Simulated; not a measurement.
Here is a job for the program.
Input:
```yaml
crystal:
  periodic: [false, false, false]
  atoms:
    - {symbol: C, position_ang: [-0.11313790, -1.67318767, 0.00936735]}
    - {symbol: C, position_ang: [0.54855143, -0.55698381, -0.00507353]}
    - {symbol: C, position_ang: [-0.07279738, 0.71679934, -0.00231842]}
    - {symbol: H, position_ang: [0.06167781, -2.72178733, 0.01180423]}
    - {symbol: H, position_ang: [1.64421931, -0.48441128, -0.02072222]}
    - {symbol: N, position_ang: [-0.55451343, 1.75520450, -0.00041920]}
basis:
  gaussian:
    orbitals: def2-SVP
hamiltonian:
  xc: b3lyp
magnetization: {spin_polarized: true, initial_magnetization: 1}
```

Q: Predict the total energy from B3LYP/def2-SVP run with an electronic-structure code.

A: -170.0122 Eh

Q: What number of basis functions does B3LYP/def2-SVP give?

A: 66

Q: Predict the <S^2> from B3LYP/def2-SVP.

A: 0.763
